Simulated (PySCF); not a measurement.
Method: B3LYP-D3(BJ)/def2-TZVP // BP86-D3(BJ)/def2-SVP in PySCF. All species are isolated molecules in the gas phase. One relaxed conformer stands for a flexible species; it need not be the lowest. B3LYP has the VWN-RPA correlation part, as in Gaussian. 

Reference species: [Mo(OH)6] (neutral, multiplicity 1).

```json
{
  "coordination_number": "6",
  "LUMO": "-3.91 eV"
}
```

Changed species: [Mo(OH)(CH3)5] (5 of 6 OH replaced by CH3; the reference has 0 of 6 OH replaced by CH3).

Problem. What does the change do to the coordination number and LUMO?

Solution. the coordination number hardly moves; the LUMO rises by 1.53 eV, to -2.38 eV.
